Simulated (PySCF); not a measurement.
In(Cl)(OH)2(OH2) (ClH4InO3), SMILES O.[OH][In]([Cl])[OH] (of its parts, which are bonded in the computed structure), neutral, multiplicity 1. Atoms are numbered in the order given.

```xyz
9

In    -0.0629    -0.1836     0.0000
Cl     2.2221     0.3440     0.0000
O     -1.0467    -0.6192     1.6928
H     -0.4813    -0.8275     2.4437
O     -1.0467    -0.6192    -1.6928
H     -0.4813    -0.8275    -2.4437
O     -1.6012     1.5359     0.0000
H     -2.0864     1.2114    -0.7785
H     -2.0864     1.2114     0.7785
```
Charge 0, spin multiplicity 1.

The structure is a stationary point at PBE0-D3(BJ)/def2-SVP. A frequency run showed that this geometry is not a minimum. The structure was generated by enumeration; whether it is a known compound was not checked. The def2 effective core potentials stand for the cores of In; spin–orbit coupling is left out. One conformer was computed; it need not be the lowest.

The numbers are results of PBE0/def2-TZVP in PySCF, not measurements.

ESP charges are fitted to the potential on shells at 1.4 to 2.0 van der Waals radii. Atomic charges (e):

| atom | Löwdin | Mulliken | ESP fit |
|---|---|---|---|
| In1 | 0.02 | 1.00 | 0.90 |
| Cl2 | 0.05 | -0.39 | -0.34 |
| O3 | -0.34 | -0.71 | -0.74 |
| H4 | 0.16 | 0.32 | 0.37 |
| O5 | -0.34 | -0.71 | -0.74 |
| H6 | 0.16 | 0.32 | 0.37 |
| O7 | -0.10 | -0.58 | -0.66 |
| H8 | 0.20 | 0.38 | 0.42 |
| H9 | 0.20 | 0.38 | 0.42 |
